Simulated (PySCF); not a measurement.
Here is a job for PySCF.
```python
from pyscf import gto, scf, dft

mol = gto.M(
    atom='''
C    -1.13733988   -0.15488493    0.31956678
S     0.57631004    0.06030404   -0.26311906
H    -1.76532359    0.54315093   -0.22980945
H    -1.44558655   -1.16978631    0.07792438
H    -1.21784394    0.02192839    1.38740599
H     0.83830333    1.23610769    0.35754640
H     1.19352933   -0.66695567    0.69943691
''',
    basis='pcseg-1',
    charge=1,
    verbose=4,
)

mf = dft.UKS(mol)
mf.xc = 'blyp'
mf.kernel()
mf.analyze()
```

Problem. Give the HOMO-LUMO gap at the level BLYP/pcseg-1 run with PySCF.

Solution. 7.72 eV

Problem. Give the total energy at the level BLYP/pcseg-1.

Solution. -438.9446 Eh

Problem. What HOMO energy does BLYP/pcseg-1 give?

Solution. -14.93 eV

Problem. Give the number of basis functions at the level BLYP/pcseg-1.

Solution. 57
